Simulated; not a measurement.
The gradient vanishes at this geometry of SiF2Cl2.

```xyz
5

Si     0.0838     0.0838     0.0108
F      1.6830     0.0888     0.1140
F      0.0888     1.6830     0.1140
Cl    -1.9816     0.1261    -0.1193
Cl     0.1261    -1.9816    -0.1193
```
Charge 0, spin multiplicity 1.

Question: A frequency calculation with PBE0/def2-TZVP, restricted follows. What does it show?

Answer: First-order saddle, 179i cm⁻¹. Harmonic wavenumbers (cm⁻¹): 179i, 266, 346, 380, 412, 448, 511, 884, 903. The lowest imaginary mode moves mainly F2, F3. Stepping along it and relaxing lowers the energy by 252.4 kJ/mol: the bonds are kept, in a shape that is tetrahedral (that point against this one: Cl–Si 2.01 against 2.07 Å; sorted bond angles differing by up to 69°), and the point group is then C2v (minimum).
